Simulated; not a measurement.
(LiMe)2 ring (C2H6Li2). Total charge 0; singlet. Geometry PBE0-D4/def2-TZVP.

```xyz
10

Li   -0.151   -0.887   -0.590
C    -1.755    0.354   -0.079
Li    0.144    0.864    0.627
C     1.753   -0.358    0.084
H    -1.985    1.433   -0.135
H    -2.394   -0.018    0.736
H    -2.243   -0.027   -0.994
H     2.347    0.009   -0.768
H     2.274    0.059    0.965
H     2.010   -1.429    0.155
```

LC-ωPBE has ω = 0.4 bohr⁻¹.

**Question.** Estimate the orbital energies around the gap (eV) with HF/STO-3G, B97M-V/def2-TZVP, PBE0-D4/def2-SVP, PBE0-D4/def2-TZVP, LC-ωPBE/def2-TZVP.

**Answer.** 
```tsv
orbital	HF/STO-3G	B97M-V/def2-TZVP	PBE0-D4/def2-SVP	PBE0-D4/def2-TZVP	LC-ωPBE/def2-TZVP
HOMO−5	-12.26	-8.64	-9.59	-9.71	-12.63
HOMO−4	-12.21	-8.59	-9.52	-9.66	-12.56
HOMO−3	-12.14	-8.53	-9.49	-9.61	-12.54
HOMO−2	-12.01	-8.43	-9.37	-9.51	-12.42
HOMO−1	-8.31	-5.45	-6.31	-6.49	-9.44
HOMO	-6.80	-4.63	-5.42	-5.57	-8.32
LUMO	3.71	-0.83	-0.38	-0.39	0.91
LUMO+1	4.14	-0.23	0.05	0.12	1.16
LUMO+2	4.94	0.43	1.41	0.90	2.59
LUMO+3	7.51	1.21	2.09	1.77	3.56
LUMO+4	10.47	1.53	2.48	1.96	3.61
LUMO+5	11.40	1.66	2.68	2.06	3.62
```

Timing: 5 timed runs behind this (inputs of 10 atoms) took 0.1 to 3.9 s of wall time each (median 0.95 s), on 4 threads of Arm Neoverse V1. Of these: PBE0-D4/def2-SVP single point, 0.65 s; B97M-V/def2-TZVP single point, 3.9 s. This isn't a like-for-like benchmark. The hosts were shared, so the times are rough. The program was a development build.
